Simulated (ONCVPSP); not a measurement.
# PBE ONCV dataset for protactinium, scalar-relativistic all-electron reference.

```json
{"Element": "protactinium", "Generator": "ONCVPSP 4.0.1", "Type": "optimised norm-conserving Vanderbilt (ONCV)", "Functional": "PBE", "Relativity": "scalar-relativistic", "Frozen core": "[Xe] 4f14 5d10", "Valence charge": "13", "Reference configuration": "5f2 6s2 6p6 6d1 7s2", "Partial waves": "6s+7s: rc 2.40 bohr, ncon 4, nbas 8, qcut 6.2 1/bohr, 2 projectors; 6p: rc 2.15 bohr, ncon 4, nbas 8, qcut 3.2 1/bohr, 1 projector; 6d: rc 3.20 bohr, ncon 4, nbas 7, qcut 2.5 1/bohr, 1 projector; 5f: rc 1.35 bohr, ncon 5, nbas 8, qcut 8.7 1/bohr, 2 projectors, debl 2.3 Ha", "Local potential": "polynomial inside 1.10 bohr (lpopt 5, dvloc0 4 Ha)", "Core correction": "Teter function, fcfact 4.75, rcfact 1.55"}
```

- Cutoffs needed: 108 Ha and 136 Ha (the cutoffs (Ha) at which the residual kinetic energy of the hardest occupied pseudo-wave falls to 1 and 0.1 mHa per electron)
- Ghost test: ghosts flagged at negative energy: s at -252.7 eV, p at -84.4 eV, d at -0.78 eV; no localised positive-energy state flagged; a true bound ghost makes a file unfit for plane-wave use
- Configuration tests: 2 of 4 tests not solved or not reliable
- rms error of d²Exc/dni dnj: 5.47 mHa without and 1.72 mHa with the model core

Run time: the ONCVPSP run behind this took 6.5 s on one thread (processor not recorded).
